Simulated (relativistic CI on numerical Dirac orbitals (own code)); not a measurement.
Radial parameters of Md¹⁰⁰⁺

Calculated at this level of theory: Dirac equation for one electron, model QED (radiative potential, 1s self-energy scaled to tabulated hydrogen-like ionisation energies) (own radial code, finite nucleus).

Slater integrals F^k, G^k are unscaled and averaged over j, outside the closed core (none); ζ comes from projecting the Hamiltonian with its Breit term on Σ l·s of the shell.

- 2p: ζ(2p) = 3.9031e+07 cm⁻¹; <r>(2p) = 0.04318, <r^2>(2p) = 0.002321 (bohr units).
- 3p: ζ(3p) = 1.1643e+07 cm⁻¹; <r>(3p) = 0.1109, <r^2>(3p) = 0.01444 (bohr units).
- 3d: ζ(3d) = 1.6581e+06 cm⁻¹; <r>(3d) = 0.09926, <r^2>(3d) = 0.01134 (bohr units).

Averages of the first 10 configurations, taken without configuration mixing, which lowers the lowest level and can move excited configurations by several eV; other configurations of the list can lie among them:

```tsv
Configuration	Parity	States	Average energy above the lowest level (eV)
1s	even	2	0
2s	even	2	121706
2p	odd	6	126400
3s	even	2	146472
3p	odd	6	147873
3d	even	10	148899
4s	even	2	154814
4p	odd	6	155396
4d	even	10	155826
4f	odd	14	155972
```

Run time: a run of the calculation behind this took 0.93 s of wall time on one thread (processor not recorded).
